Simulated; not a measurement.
Cost against result

Saddle point of CH$_{7}$BOS, singlet (CH₅BO ([BH2][O][CH3]) + H₂S → BH₃S ([BH2][SH]) + CH₄O ([CH3][OH]) (still joined by a long B–O bond); bonds formed: B1–S7, O2–H6; bonds broken: H6–S7; bonds weakened to dative contacts: B1–O2), PBE0-D4/def2-TZVP structure:

B1  (-0.933, 0.201, -0.460)
O2  (0.074, 0.012, 0.647)
C3  (0.771, -1.217, 0.686)
H4  (-2.028, 0.511, -0.084)
H5  (-0.838, -0.614, -1.339)
H6  (0.615, 1.084, -0.030)
S7  (0.023, 1.876, -1.183)
H8  (1.505, -1.171, 1.492)
H9  (0.073, -2.034, 0.886)
H10  (1.280, -1.420, -0.263)
H11  (-0.542, 2.770, -0.353)
(Å)

Barriers are electronic and count from the start structure reached by relaxing down the imaginary mode.

Program: an electronic-structure code. Basis: as named in each row. Cores are frozen in the correlated methods. B3LYP uses VWN-RPA correlation. Extrapolation: Hartree–Fock as exp(−7.88 √X), correlation as X^−2.97.

Times are rough, for one single point on 4 threads of a shared host (Arm Neoverse V1).

The estimate by CCSD(T) at an estimated basis limit (MP2 extrapolated from triple and quadruple zeta, plus CCSD(T) − MP2 in triple zeta) is 0.940 eV.

| method | basis | time (s) | barrier (eV) | method less estimate |
| --- | --- | --- | --- | --- |
| HF | STO-3G | under 1 | 0.997 | 0.057 |
| PBE-D4 | STO-3G | under 1 | -0.302 | -1.242 |
| SPW92 | def2-SVP | under 1 | 0.165 | -0.775 |
| B3LYP-D4 | 6-31G | under 1 | 0.853 | -0.087 |
| PBE-D4 | def2-SVP | under 1 | 0.528 | -0.413 |
| PBE0-D4 | def2-SVP | under 1 | 0.663 | -0.277 |
| SPW92 | def2-TZVPP | 1 | 0.266 | -0.674 |
| PBE-D4 | def2-TZVPP | 2 | 0.604 | -0.336 |
| BLYP-D4 | def2-TZVPP | 2 | 0.884 | -0.056 |
| BHLYP-D4 | def2-TZVPP | 2 | 1.148 | 0.208 |
| B3LYP-D4 | def2-TZVPP | 2 | 0.968 | 0.028 |
| PBE0-D4 | def2-TZVPP | 3 | 0.735 | -0.205 |
| CCSD(T) | def2-SVP | 3 | 0.990 | 0.050 |
| CAM-B3LYP-D4 | def2-TZVPP | 3 | 0.990 | 0.050 |
| wB97M-V | def2-SVP | 3 | 0.840 | -0.100 |
| r2SCAN-D4 | def2-TZVPP | 4 | 0.728 | -0.212 |
| r2SCAN0-D4 | def2-TZVPP | 4 | 0.818 | -0.122 |
| PBE-QIDH | def2-TZVPP | 5 | 0.818 | -0.122 |
| B2PLYP | def2-TZVPP | 6 | 0.975 | 0.035 |
| RPA on PBE | def2-TZVPP | 6 | 0.969 | 0.029 |
| wB97X-V | def2-TZVPP | 7 | 0.941 | 0.000 |
| wB97M-V | def2-TZVPP | 8 | 0.939 | -0.001 |
| B97M-V | def2-TZVPP | 9 | 0.942 | 0.002 |
| MP2 | def2-QZVPP | 23 | 0.826 | -0.114 |
| CCSD(T) | def2-TZVPP | 110 | 0.957 | 0.017 |

All methods are single points on the PBE0-D4 structures; a negative value means that the method puts the saddle structure below the start.

No T1 diagnostic of these runs exceeds 0.013.

Labels in which every atom is bracketed show which atoms are joined, not bond orders.
